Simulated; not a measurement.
The radon ion Rn39+, configuration [Kr] 4d10 4f1. All-electron calculation, scalar-relativistic Kohn-Sham, PBEsol, spin-polarised, spherical densities, finite nucleus; open shells are filled with parallel spins first (spin-orbit coupling, left out, can overturn this in heavy ions); Fermi nuclear charge, rms radius 5.6915 fm. Program: a radial shooting solver on a logarithmic mesh with Libxc functionals.

Radial electron density D(r) = 4 pi r^2 rho(r):

| r (bohr) | D(r) (e/bohr) | spin D(r) |
|---|---|---|
| 0.0005831 | 7.203 | -0.0000228 |
| 0.0007532 | 10.45 | -0.0000329 |
| 0.000973 | 15.01 | -0.0000470 |
| 0.001257 | 21.31 | -0.0000662 |
| 0.001624 | 29.80 | -0.0000916 |
| 0.002097 | 40.90 | -0.000124 |
| 0.002709 | 54.76 | -0.000164 |
| 0.0035 | 71.08 | -0.000209 |
| 0.004521 | 88.65 | -0.000256 |
| 0.005839 | 105.2 | -0.000303 |
| 0.007543 | 117.3 | -0.000351 |
| 0.009744 | 121.8 | -0.000421 |
| 0.01259 | 117.8 | -0.000567 |
| 0.01626 | 110.0 | -0.000885 |
| 0.021 | 108.6 | -0.00146 |
| 0.02713 | 122.8 | -0.00217 |
| 0.03477 | 148.3 | -0.00234 |
| 0.04491 | 165.7 | 0.00000619 |
| 0.05801 | 155.7 | 0.0112 |
| 0.07494 | 134.2 | 0.0540 |
| 0.0968 | 137.8 | 0.200 |
| 0.125 | 153.5 | 0.606 |
| 0.1615 | 126.1 | 1.46 |
| 0.2086 | 76.00 | 2.65 |
| 0.2695 | 70.37 | 3.48 |
| 0.3482 | 75.05 | 3.04 |
| 0.4497 | 42.19 | 1.60 |
| 0.5809 | 10.21 | 0.445 |
| 0.7504 | 0.9244 | 0.0549 |
| 0.9694 | 0.02528 | 0.00236 |
| 1.252 | 0.0001553 | 0.0000253 |

D(r) has 4 maxima, at r = 0.00974, 0.0467, 0.125, 0.321 bohr, and minima at 0.0192, 0.0825, 0.241 bohr, inside which lie 1.86, 10.98, 29.19 electrons.

The run behind this needed 0.33 s of wall time on one thread (processor not recorded).
